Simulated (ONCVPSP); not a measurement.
**Building the ONCV potential for thorium (Th) (PBEsol, fully relativistic).**

Th (Z = 90), optimised norm-conserving Vanderbilt (ONCV), made with ONCVPSP 4.0.1 (PBEsol, fully relativistic). Core [Xe] 4f14 5d10, reference 6s2 6p6 6d2 7s1.5 (charge +0.5). Waves: 6s+7s: rc 2.75 bohr, ncon 3, nbas 6, qcut 5.4 1/bohr, 3 projectors, debl 3.2 Ha; 6p: rc 2.85 bohr, ncon 3, nbas 6, qcut 6.7 1/bohr, 2 projectors, debl 3.9 Ha; 6d: rc 3.80 bohr, ncon 5, nbas 10, qcut 4.6 1/bohr, 1 projector; f scattering state at 0.28 Ha: rc 3.45 bohr, ncon 4, nbas 7, qcut 3.1 1/bohr, 2 projectors, debl 2.9 Ha. Local part: polynomial inside 2.45 bohr (lpopt 2, dvloc0 2 Ha). Core correction: Teter function, fcfact 4.25, rcfact 1.1.

Open shells are filled in proportion to 2j + 1.

In the f channel the program set the typed energies aside and used -0.231, 2.669 Ha (j = l + 1/2; the other j can differ).

All-electron outer shells of the reference configuration (PBEsol, scalar-relativistic, ld1.x):

| shell | level (eV) | outermost node (bohr) | outermost maximum (bohr) |
| --- | --- | --- | --- |
| 6s | -48.85 | 0.81 | 1.40 |
| 6p | -26.24 | 0.93 | 1.67 |
| 7s | -6.91 | 1.81 | 3.45 |
| 6d | -5.80 | 1.12 | 2.40 |

What the tests gave:

- Cutoffs needed: 9.0 Ha and 11 Ha (the cutoffs (Ha) at which the residual kinetic energy of the hardest occupied pseudo-wave falls to 1 and 0.1 mHa per electron) The cutoffs count occupied waves only; projector 2 of the f channel, the hardest unoccupied one, needs 24 Ha at the loose tolerance.
- Ghost test: no bound ghost flagged; GHOST(+) flagged for p3/2 at 67.8 eV, f5/2 at 235.7 eV, f7/2 at 236.3 eV, f5/2 at 397.3 eV, f7/2 at 398.2 eV
- Configuration tests: 1 of 4 tests not solved or not reliable
- rms error of d²Exc/dni dnj: 6.69 mHa without and 4.12 mHa with the model core

Generation and tests took about 9.6 s on one core of a shared server CPU.
